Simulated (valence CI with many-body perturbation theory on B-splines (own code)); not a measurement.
# E1 line list for Bh¹⁰⁰⁺

Computed by valence CI with perturbative core correlation (CI+MBPT): five valence electrons over a frozen Dirac-Fock core [He], radial functions for each j: 9 s, 9 p, 8 d, 6 f, 3 g, 1 h, with the one-electron correlation potential Σ1, the two-electron term Σ2, the three-electron term Σ3, Breit, model QED; selected CI, second order for the rest (own B-spline code, finite nucleus).

No measured spectrum was set against this ion. As an estimate, large intervals hold to a few tenths of a per cent, small ones and those within an open d or f shell to about a per cent. Among the levels kept, up to 1500 cm⁻¹ of a level comes from second order outside the variational space, and about a tenth of that is noise between levels of different J, which matters for small intervals.

Lines 201 to 250 of 264 in falling wavelength, among levels below 30240 eV, chosen from the strongest by gf and those to the six lowest levels. Wavelengths and rates use the calculated energies. Electric multipoles are in the length gauge, E1 and E2 with the static RPA response of the core. Weak lines are less certain than strong ones. Lines between different terms over intervals too small for the method are left out, as are lines whose strength nearly cancels. The highest levels of a list are the least certain.

Levels are named by their leading jj configuration (3d3/2^4 stands for four electrons in 3d with j = 3/2), which in mixed levels can hold well under half, so a name can repeat and another be missing. Letters in brackets count levels of one name in rising energy.

```csv
λ vac (nm),Upper,Lower,A (s⁻¹),S (a.u.)
0.06010,(2s^2 2p1/2 2p3/2 3d3/2) J=3/2 [b],(2s^2 2p1/2 2p3/2^2) J=5/2,1.05e+15,4.51e-04
0.06008,(2s^2 2p1/2 2p3/2 3d3/2) J=5/2 [b],(2s^2 2p1/2 2p3/2^2) J=3/2,3.68e+14,2.36e-04
0.06006,(2s^2 2p1/2 2p3/2 3d3/2) J=3/2 [b],(2s^2 2p1/2 2p3/2^2) J=3/2,4.54e+13,1.94e-05
0.06000,(2s^2 2p1/2 2p3/2 3d3/2) J=1/2 [b],(2s^2 2p1/2 2p3/2^2) J=3/2,4.53e+14,9.66e-05
0.05990,(2s 2p1/2^2 2p3/2 3d3/2) J=3/2 [b],(2s 2p1/2^2 2p3/2^2) J=5/2,1.47e+14,6.22e-05
0.05989,(2s 2p1/2^2 2p3/2 3d3/2) J=5/2 [b],(2s 2p1/2^2 2p3/2^2) J=5/2,2.17e+14,1.38e-04
0.05932,(2s 2p1/2^2 2p3/2 3p3/2) J=3/2 [a],(2s^2 2p1/2 2p3/2^2) J=1/2,1.40e+12,5.78e-07
0.05920,(2s 2p1/2^2 2p3/2 3p3/2) J=1/2 [a],(2s^2 2p1/2 2p3/2^2) J=1/2,2.31e+12,4.73e-07
0.05909,(2s 2p1/2^2 2p3/2 3p3/2) J=7/2,(2s^2 2p1/2 2p3/2^2) J=5/2,3.59e+12,2.92e-06
0.05902,(2s 2p1/2^2 2p3/2 3p3/2) J=3/2 [a],(2s^2 2p1/2 2p3/2^2) J=5/2,7.39e+12,3.00e-06
0.05898,(2s 2p1/2^2 2p3/2 3p3/2) J=3/2 [a],(2s^2 2p1/2 2p3/2^2) J=3/2,2.36e+13,9.57e-06
0.05896,(2s^2 2p1/2 2p3/2 3d5/2) J=3/2 [a],(2s^2 2p1/2 2p3/2^2) J=1/2,5.39e+13,2.18e-05
0.05894,(2s 2p1/2^2 2p3/2 3p3/2) J=5/2 [a],(2s^2 2p1/2 2p3/2^2) J=5/2,1.84e+13,1.12e-05
0.05890,(2s 2p1/2^2 2p3/2 3p3/2) J=5/2 [a],(2s^2 2p1/2 2p3/2^2) J=3/2,6.01e+13,3.63e-05
0.05887,(2s 2p1/2^2 2p3/2 3p3/2) J=1/2 [a],(2s^2 2p1/2 2p3/2^2) J=3/2,2.59e+11,5.22e-08
0.05884,(2s^2 2p1/2 2p3/2 3d5/2) J=1/2,(2s^2 2p1/2 2p3/2^2) J=1/2,3.92e+15,7.87e-04
0.05883,(2s^2 2p1/2 2p3/2 3d5/2) J=3/2 [b],(2s^2 2p1/2 2p3/2^2) J=1/2,4.68e+15,1.88e-03
0.05880,(2s 2p1/2^2 2p3/2 3p3/2) J=3/2 [b],(2s^2 2p1/2 2p3/2^2) J=1/2,2.10e+15,8.44e-04
0.05879,(2s^2 2p1/2^2 3d5/2) J=5/2,(2s^2 2p1/2^2 2p3/2) J=3/2,6.82e+15,4.10e-03
0.05875,(2s 2p1/2^2 2p3/2 3p3/2) J=1/2 [b],(2s^2 2p1/2 2p3/2^2) J=1/2,3.01e+15,6.03e-04
0.05872,(2s^2 2p1/2 2p3/2 3d5/2) J=7/2 [a],(2s^2 2p1/2 2p3/2^2) J=5/2,8.17e+13,6.53e-05
0.05866,(2s^2 2p1/2 2p3/2 3d5/2) J=3/2 [a],(2s^2 2p1/2 2p3/2^2) J=5/2,3.78e+14,1.51e-04
0.05865,(2s^2 2p1/2 2p3/2 3d5/2) J=5/2 [a],(2s^2 2p1/2 2p3/2^2) J=5/2,3.54e+15,2.11e-03
0.05863,(2s 2p1/2^2 2p3/2 3p3/2) J=5/2 [b],(2s^2 2p1/2 2p3/2^2) J=5/2,5.10e+14,3.04e-04
0.05862,(2s^2 2p1/2 2p3/2 3d5/2) J=3/2 [a],(2s^2 2p1/2 2p3/2^2) J=3/2,4.26e+15,1.69e-03
0.05861,(2s^2 2p1/2 2p3/2 3d5/2) J=5/2 [a],(2s^2 2p1/2 2p3/2^2) J=3/2,1.62e+15,9.66e-04
0.05859,(2s 2p1/2^2 2p3/2 3p3/2) J=5/2 [b],(2s^2 2p1/2 2p3/2^2) J=3/2,4.10e+15,2.44e-03
0.05858,(2s^2 2p1/2 2p3/2 3d5/2) J=7/2 [b],(2s^2 2p1/2 2p3/2^2) J=5/2,1.10e+16,8.70e-03
0.05857,(2s^2 2p1/2 2p3/2 3d5/2) J=5/2 [b],(2s^2 2p1/2 2p3/2^2) J=5/2,1.27e+15,7.56e-04
0.05854,(2s^2 2p1/2 2p3/2 3d5/2) J=3/2 [b],(2s^2 2p1/2 2p3/2^2) J=5/2,3.58e+14,1.42e-04
0.05853,(2s^2 2p1/2 2p3/2 3d5/2) J=5/2 [b],(2s^2 2p1/2 2p3/2^2) J=3/2,4.94e+15,2.93e-03
0.05851,(2s^2 2p1/2 2p3/2 3d5/2) J=1/2,(2s^2 2p1/2 2p3/2^2) J=3/2,3.73e+14,7.37e-05
0.05850,(2s 2p1/2^2 2p3/2 3p3/2) J=3/2 [b],(2s^2 2p1/2 2p3/2^2) J=5/2,3.56e+14,1.41e-04
0.05850,(2s^2 2p1/2 2p3/2 3d5/2) J=3/2 [b],(2s^2 2p1/2 2p3/2^2) J=3/2,9.89e+13,3.91e-05
0.05846,(2s 2p1/2^2 2p3/2 3p3/2) J=3/2 [b],(2s^2 2p1/2 2p3/2^2) J=3/2,1.14e+14,4.50e-05
0.05842,(2s 2p1/2^2 2p3/2 3p3/2) J=1/2 [b],(2s^2 2p1/2 2p3/2^2) J=3/2,2.88e+14,5.67e-05
0.04707,(2s^2 2p1/2 2p3/2 3s) J=3/2 [a],(2s^2 2p1/2^2 2p3/2) J=3/2,1.18e+14,2.43e-05
0.04705,(2s^2 2p1/2 2p3/2 3s) J=5/2,(2s^2 2p1/2^2 2p3/2) J=3/2,2.55e+14,7.87e-05
0.04704,(2s^2 2p1/2 2p3/2 3s) J=1/2,(2s^2 2p1/2^2 2p3/2) J=3/2,2.17e+14,2.23e-05
0.04702,(2s^2 2p1/2 2p3/2 3s) J=3/2 [b],(2s^2 2p1/2^2 2p3/2) J=3/2,1.51e+14,3.10e-05
0.04677,(2s^2 2p1/2^2 4s) J=1/2,(2s^2 2p1/2^2 2p3/2) J=3/2,6.62e+14,6.68e-05
0.04576,(2s 2p1/2^2 2p3/2 3p1/2) J=5/2,(2s^2 2p1/2^2 2p3/2) J=3/2,2.92e+15,8.28e-04
0.04575,(2s 2p1/2^2 2p3/2 3p1/2) J=3/2 [a],(2s^2 2p1/2^2 2p3/2) J=3/2,1.16e+15,2.19e-04
0.04550,(2s 2p1/2^2 2p3/2 3p1/2) J=1/2,(2s^2 2p1/2^2 2p3/2) J=3/2,2.88e+15,2.67e-04
0.04550,(2s 2p1/2^2 2p3/2 3p1/2) J=3/2 [b],(2s^2 2p1/2^2 2p3/2) J=3/2,1.82e+15,3.38e-04
0.04477,(2s^2 2p1/2^2 4d3/2) J=3/2,(2s^2 2p1/2^2 2p3/2) J=3/2,3.24e+14,5.74e-05
0.04440,(2s^2 2p1/2^2 4d5/2) J=5/2,(2s^2 2p1/2^2 2p3/2) J=3/2,2.19e+15,5.68e-04
0.04241,(2s^2 2p1/2 2p3/2 3d3/2) J=5/2 [a],(2s^2 2p1/2^2 2p3/2) J=3/2,5.21e+13,1.18e-05
0.04241,(2s^2 2p1/2 2p3/2 3d3/2) J=3/2 [a],(2s^2 2p1/2^2 2p3/2) J=3/2,1.72e+15,2.59e-04
0.04239,(2s^2 2p1/2 2p3/2 3d3/2) J=1/2 [a],(2s^2 2p1/2^2 2p3/2) J=3/2,7.31e+14,5.49e-05
```

Run time: the run behind this took 4.7 min on one thread of Intel Xeon Platinum 8259CL (Skylake/Cascade Lake). The host was shared with other jobs, which can slow a run.
